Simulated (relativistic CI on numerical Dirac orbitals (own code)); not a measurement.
Sensitivity of the levels of Ra⁵⁺ to α and to the nuclear radius

These numbers are calculated, not measured: Dirac-Coulomb-Breit CI, separate exchange-only KLI orbitals for each configuration, valence Slater integrals scaled by 0.85, P86 correlation energy added to each configuration, derivatives by finite differences, QED left out (own radial code, finite nucleus).

Configuration list (outside the closed core [Xe] 4f14 5d10): 6s2.6p3, 6s.6p4, 6s2.6p2.6d, 6p5, 6s2.6p2.5f, 6s2.6p2.6f, 6s2.6p.5f2, 6s2.5f2.6d, 6s2.5f3, 6s2.5f2.6f, 6s2.6p.6d2, 6s2.6d3, 6s2.5f.6d2, 6s2.6d2.6f. Double excitations out of closed p, d and f shells are left out; levels of such configurations are missing from the list, as are those of other unlisted configurations, and high levels can miss mixing partners.

With x = (α/α₀)² − 1 an excitation energy changes as ω = ω₀ + qx; K = 2q/ω₀ is the relative enhancement. Terms are leading LS components, so labels can repeat. The field-shift factor is F = δν/δ⟨r²⟩ for the transition from the lowest level.

Lowest level 6s2.6p3 2P°_3/2.

```
             Level  ω₀ (cm⁻¹)  q (cm⁻¹)  F (GHz/fm²)
   6s2.6p3 4S°_3/2    48587.2     76070        -27.8
   6s2.6p3 2D°_5/2    56658.9     76480        -27.6
   6s2.6p3 2P°_1/2    65370.3     78310        -32.3
   6s2.6p3 2P°_3/2   115437.5    157100        -62.8
6s2.6p2.5f 4G°_5/2   155247.7     28740         -2.6
6s2.6p2.5f 2F°_7/2   160352.4     30710        -1.56
 6s2.6p2.6d 4F_3/2   163821.5      8479        -6.95
     6s.6p4 4P_5/2   166150.7     76670         -218
 6s2.6p2.6d 4F_5/2   184307.8     43800        -87.2
     6s.6p4 4P_1/2   193141.5    116800         -305
     6s.6p4 4P_3/2   194734.5    107600         -246
6s2.6p2.5f 4G°_7/2   200384.0    103500        -31.9
6s2.6p2.5f 4G°_5/2   201567.4    103800          -32
```

At this charge configurations can still be misplaced by up to about 7 % of their energy. Levels and lines within the n = 5 or 6 shells can be off by up to 10 % or somewhat more, and those that change n by about 2 %, since core polarisation is missing. Levels that differ in their count of f electrons can be misplaced by several ten thousand cm⁻¹, since the correlation energy of f electrons is missing or only estimated; rates across such gaps can be off by orders of magnitude.

(1) Which transition from the lowest level has the largest |K|?

Answers

(1) 6s2.6p3 4S°_3/2 at 48587.2 cm⁻¹, K = 3.13.
